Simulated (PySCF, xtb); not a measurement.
C₂H₁₂N₂Si₂, SMILES C[SiH2]CN[SiH2]N. One conformer was computed; it need not be the lowest.

Harmonic wavenumbers (cm⁻¹) from GFN2-xTB in xtb at its own minimum, in rising order: 28, 48, 73, 124, 137, 149, 160, 252, 303, 450, 468, 504, 512, 572, 618, 664, 699, 739, 748, 766, 773, 795, 819, 822, 834, 842, 922, 1139, 1145, 1266, 1370, 1377, 1483, 1485, 1493, 1533, 2185, 2204, 2231, 2266, 2843, 2973, 3027, 3030, 3044, 3457, 3481, 3516.

**Question.** What does PySCF 2.14.0 with PBE0-D3(BJ)/def2-SVP give at its own minimum? (The exact figures need the calculation; the answer reports its results.)

**Answer.** 24, 65, 92, 157, 181, 184, 250, 279, 329, 396, 432, 483, 589, 606, 644, 681, 718, 756, 793, 827, 851, 881, 884, 903, 943, 972, 979, 1151, 1196, 1259, 1266, 1404, 1430, 1436, 1439, 1534, 2183, 2198, 2201, 2211, 3003, 3056, 3101, 3160, 3165, 3622, 3651, 3729. Paired by order, the mean absolute difference is 60 cm⁻¹ and the zero-point energies are 86.3 and 89.1 kcal/mol.
